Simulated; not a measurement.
Problem. Charge is removed step by step from the 5p down level of Tm2+, starting from [Kr] 4d10 4f13 5s2 5p(up 3, down 3). Code: a radial shooting solver on a logarithmic mesh with Libxc functionals. Model: scalar-relativistic Kohn-Sham, r2SCAN, spin-polarised, spherical densities, finite nucleus; open shells are filled with parallel spins first (spin-orbit coupling, left out, can overturn this in heavy ions); meta-GGA in the generalised Kohn-Sham scheme; Fermi nuclear charge, rms radius 5.2256 fm. At the starting occupation the eigenvalue is -42.135 eV. Estimate the energy to remove one whole electron from this level, the eigenvalue at the end, and how far E(n) bends from a straight line.

Solution. Delta-SCF 48.516 eV; final eigenvalue -55.063 eV; the deviation from the straight line is -1.617 eV at 0.5 electron removed, the largest on the grid computed. Slater's transition state (half an electron removed) gives 48.535 eV. Integrating minus the eigenvalue over the occupation (Janak's theorem) gives 48.556 eV. In this scalar-relativistic scheme the density is built from large components alone, so the theorem holds only approximately. The mean slope of the eigenvalue, de/dn, is 12.9 eV per electron.

Cost: 9 timed runs behind this took 0.22 to 0.27 s of wall time each (median 0.24 s), on one thread (processor not recorded).
